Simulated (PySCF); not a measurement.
## Radial density of Np⁷⁵⁺ (neptunium, charge +75)

UHF, [Ar], closed-shell 1S. Computed with PySCF 2.14 in an even-tempered Gaussian basis (16 s from 26 bohr⁻², ratio 2.5; 13 p from 34 bohr⁻², ratio 2.5; 4 d from 130 bohr⁻², ratio 2.7; 4 f from 200 bohr⁻², ratio 2.7), with the spin-free X2C one-electron Hamiltonian (Gaussian nucleus).

```
r (bohr)  4πr²ρ (e/bohr)
  0.0167           116.1
  0.0281           148.4
  0.0472           154.5
  0.0794           66.61
   0.134           74.86
   0.225           13.43
   0.378          0.1012
```

Densities and radii are taken from the X2C orbitals without a picture-change correction, which distorts them close to the nucleus.

Spin-orbit coupling, which splits the p, d and f shells strongly at this Z, is absent.
